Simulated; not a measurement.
Reaction (formal loss of a carbene): `CC1(F)C=C1[SiH3]` → `FC1C=C1[SiH3]` + `[CH2]` (triplet)

Gas-phase electronic energies from the program, PBE0-D4/def2-TZVP geometries. CBS: MP2 limit from def2 TZ/QZ plus the TZ coupled-cluster correction, frozen cores. This one scheme is used for every species. Functionals use def2-TZVPP. Triplets are unrestricted, without spin–orbit coupling.

`CC1(F)C=C1[SiH3]`:

Z-matrix (Å, degrees):
```
C
C 1 1.497
H 1 1.092 2 110.4
H 1 1.090 2 110.4 3 -120.3
H 1 1.093 2 110.5 3 119.4
F 2 1.395 1 108.8 3 -58.8
C 2 1.448 1 127.1 3 153.2
C 2 1.483 1 125.9 3 85.7
H 7 1.079 2 147.9 1 72.0
Si 8 1.843 2 146.6 1 -69.3
H 10 1.484 8 110.2 2 -178.9
H 10 1.483 8 109.0 2 -58.1
H 10 1.485 8 108.8 2 60.8
```

`FC1C=C1[SiH3]`:

Z-matrix (Å, degrees):
```
C
C 1 1.445
C 1 1.480 2 53.2
F 1 1.384 2 118.6 3 105.0
H 1 1.087 2 125.2 3 -109.0
H 2 1.078 1 147.5 3 -176.9
Si 3 1.844 1 146.3 2 177.2
H 7 1.483 3 108.8 1 -57.6
H 7 1.484 3 110.0 1 -178.3
H 7 1.485 3 108.7 1 61.4
```

`[CH2]` (triplet):

Cartesian coordinates in Å:
```
C 0.175 -0.202 0.070
H -0.694 -0.570 -0.453
H 0.519 0.772 0.383
```

```
             level  ΔE (kJ/mol)  difference from CCSD(T)/CBS
         r2SCAN-D4        431.9                        -21.7
           ωB97X-V        463.8                         10.2
            B2PLYP        442.4                        -11.2
            r2SCAN        429.8                        -23.8
   CCSD/def2-TZVPP        430.4                        -23.2
CCSD(T)/def2-TZVPP        442.2                        -11.4
    MP2/def2-QZVPP        462.5                          8.9
SCS-MP2/def2-QZVPP        463.2                          9.6
     MP2/CBS(def2)        467.3                         13.7
    CCSD/CBS(def2)        441.8                        -11.8
       CCSD(T)/CBS        453.6                            0
```

Largest T1 diagnostic among the species: 0.012.

In def2-TZVPP, CCSD(T) changes the Hartree–Fock value by +138.5 kJ/mol (the triples alone add +11.8 kJ/mol) and MP2 changes it by +152.2 kJ/mol. From PBE to PBE0 (25 % exact exchange), in def2-TZVPP and without D4, ΔE moves by −7.4 kJ/mol.

CCSD(T)/CBS has its own doubt, a few kJ/mol and more with outer-core shells, so smaller differences from it don't rank the levels.

Wall-clock times of runs on species here (3 to 13 atoms): PBE0-D4/def2-TZVP vibrational analysis, 1.9 s on 2 threads; PBE0-D4/def2-TZVPP single point (3 runs), 0.5 to 4.8 s each on 2 to 4 threads; CCSD(T)/def2-QZVPP single point, 5.5 s on 2 threads; wB97X-V/def2-TZVPP single point (3 runs), 0.96 to 9.5 s each on 2 to 4 threads; PBE0-D4/def2-TZVP relaxation (3 runs), 2.4 to 48 s each on 2 to 4 threads; CCSD(T)/def2-TZVPP single point (3 runs), 1 s to 7.9 min each on 2 to 4 threads. They ran on various AMD EPYC, Arm Neoverse and Intel Xeon processors. The hosts were shared, and the program was a development build.
